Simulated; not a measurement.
Bh IV, 104 electrons, occupied as [Rn] 5f14 6d4 (the NIST ground configuration). Calculated with a radial shooting solver on a logarithmic mesh with Libxc functionals: scalar-relativistic Kohn-Sham, PBE, spin-unpolarised, spherical densities, finite nucleus; Fermi nuclear charge, rms radius 5.97 fm (estimated from 0.836 A^(1/3) + 0.57 fm).

Local quantities along the radius. ELF = 1/(1 + alpha^2) is the electron localisation function; alpha = (tau - tau_W)/tau_unif compares the Pauli kinetic energy density with that of the uniform gas; 4 pi r^2 rho is in e/bohr; -r V(r) is the screened charge that the Kohn-Sham potential presents (atomic units). tau is taken from the large components.

| r (bohr) | ELF | alpha | 4 pi r^2 rho | -r V(r) |
|---|---|---|---|---|
| 0.000741 | 1.000 | 0.01514 | 37.16 | 106.4 |
| 0.0009963 | 1.000 | 0.01855 | 51.26 | 106.2 |
| 0.00135 | 0.999 | 0.02377 | 69.70 | 105.9 |
| 0.00183 | 0.999 | 0.03204 | 91.99 | 105.5 |
| 0.00246 | 0.998 | 0.04561 | 116.1 | 105.0 |
| 0.003334 | 0.995 | 0.07116 | 140.1 | 104.2 |
| 0.004519 | 0.985 | 0.1231 | 158.3 | 103.3 |
| 0.006075 | 0.948 | 0.2350 | 164.6 | 102.1 |
| 0.008234 | 0.798 | 0.5027 | 157.4 | 100.5 |
| 0.01116 | 0.485 | 1.030 | 143.5 | 98.52 |
| 0.015 | 0.334 | 1.411 | 141.9 | 96.05 |
| 0.02033 | 0.485 | 1.030 | 168.7 | 92.92 |
| 0.02756 | 0.717 | 0.6277 | 209.6 | 89.06 |
| 0.03705 | 0.722 | 0.6213 | 217.8 | 84.47 |
| 0.05021 | 0.445 | 1.116 | 184.7 | 78.83 |
| 0.06805 | 0.396 | 1.236 | 181.6 | 72.27 |
| 0.09149 | 0.669 | 0.7029 | 217.0 | 65.09 |
| 0.124 | 0.575 | 0.8591 | 186.9 | 56.91 |
| 0.168 | 0.342 | 1.388 | 145.5 | 48.20 |
| 0.2259 | 0.665 | 0.7102 | 167.6 | 39.73 |
| 0.3062 | 0.588 | 0.8372 | 119.2 | 31.41 |
| 0.415 | 0.301 | 1.523 | 65.50 | 23.86 |
| 0.5624 | 0.639 | 0.7520 | 65.30 | 17.30 |
| 0.7562 | 0.537 | 0.9280 | 45.55 | 11.96 |
| 1.025 | 0.463 | 1.076 | 25.00 | 8.114 |
| 1.389 | 0.528 | 0.9454 | 12.99 | 5.767 |
| 1.867 | 0.364 | 1.322 | 5.174 | 4.492 |
| 2.531 | 0.127 | 2.620 | 1.450 | 3.829 |
| 3.43 | 0.024 | 6.408 | 0.2611 | 3.530 |
| 4.611 | 0.001 | 26.07 | 0.02226 | 3.335 |
| 6.249 | 0.000 | 267.9 | 0.0004906 | 3.111 |

On this mesh the ELF has minima near r = 0.015, 0.058, 0.17, 0.41, 0.88 bohr, which separate the shells, and maxima near 0.032 (0.75), 0.11 (0.69), 0.26 (0.70), 0.56 (0.64), 1.4 (0.53).

Run time: the run behind this took 0.18 s of wall time on one thread (processor not recorded).
